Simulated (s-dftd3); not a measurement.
C$_{4}$H$_{13}$OSi$_{2}$, charge +1, singlet, geometry from GFN2-xTB (a state made from the parent by changing its charge); D3(bj) for hf (s-dftd3).

The s-dftd3 input:
```
$ s-dftd3 mol.xyz --bj hf --json dftd3.json --noedisp --grad

# file mol.xyz
20

C      2.86515613    -0.96154363     0.61130205
Si     1.55035669     0.17095118    -0.10480136
C      1.87778186     1.70436206    -1.13878481
O      0.06605082    -0.19759096     0.18624518
Si    -1.62845232    -0.52782508     0.44122636
C     -2.31400278     1.12660654     1.04837335
C     -2.22017945    -1.06852531    -1.27129565
H      3.31049285    -0.53127624     1.50783718
H      2.44733487    -1.93069133     0.88608136
H      3.67770529    -1.13097146    -0.09361661
H      1.01215334     2.36732624    -1.15514938
H      2.10906473     1.44260372    -2.17092771
H      2.72803022     2.26995542    -0.76051092
H     -1.51844973    -1.58093673     1.44480244
H     -3.35720140     1.02680467     1.33288060
H     -2.26377103     1.89653478     0.28089414
H     -1.77712957     1.49405564     1.91964961
H     -3.26413024    -1.36553785    -1.23888408
H     -2.13621373    -0.26793822    -2.00360067
H     -1.65548810    -1.91836414    -1.64693723
```

The log (banner, timings and long lists left out):

```
-----------------------------------
 s i m p l e   D F T - D 3  v1.4.0
-----------------------------------

Rational (Becke-Johnson) damping: hf-D3(BJ)
---------------------
  s6         1.0000
  s8         0.9171
  s9         0.0000
  a1         0.3385
  a2         2.8830
 alp        14.0000
--------------------

Dispersion energy:      -1.2399850043609E-01 Eh

Gradient norm:           1.0572846264439E-02 Eh/a0
--------------------------------------------------
     #    Z           dE/dx      dE/dy      dE/dz
--------------------------------------------------
     1    6 C     1.347E-03 -1.006E-03  6.294E-04
     2   14 Si    3.145E-05 -2.480E-04  2.363E-04
     3    6 C     5.126E-04  1.447E-03 -9.792E-04
     4    8 O     9.318E-04 -1.910E-04  2.281E-04
     5   14 Si   -6.060E-04 -3.793E-03  3.576E-03
     6    6 C    -1.374E-03  2.000E-03  1.146E-03
     7    6 C    -1.240E-03 -1.078E-03 -2.128E-03
     8    1 H     1.436E-03 -1.436E-04  1.662E-03
     9    1 H     4.383E-04 -2.064E-03  8.264E-04
    10    1 H     1.922E-03 -9.956E-04 -4.732E-04
    11    1 H    -7.681E-04  1.995E-03 -7.576E-04
    12    1 H     5.351E-04  6.279E-04 -2.047E-03
    13    1 H     1.323E-03  1.774E-03 -1.612E-04
    14    1 H    -2.534E-04 -1.144E-03  1.081E-03
    15    1 H    -1.797E-03  8.853E-04  8.075E-04
    16    1 H    -5.530E-04  2.160E-03 -4.818E-04
    17    1 H     8.653E-05  1.539E-03  1.628E-03
    18    1 H    -1.739E-03 -7.875E-04 -1.015E-03
    19    1 H    -4.265E-04  5.760E-04 -2.174E-03
    20    1 H     1.928E-04 -1.554E-03 -1.602E-03
--------------------------------------------------

Virial:
--------------------------------------------------
      component           x          y          z
--------------------------------------------------
          x       8.030E-02 -4.863E-03  2.480E-03
          y      -4.863E-03  6.935E-02 -3.736E-03
          z       2.480E-03 -3.736E-03  5.595E-02
--------------------------------------------------

[Info] JSON dump of results written to 'dftd3.json'
```
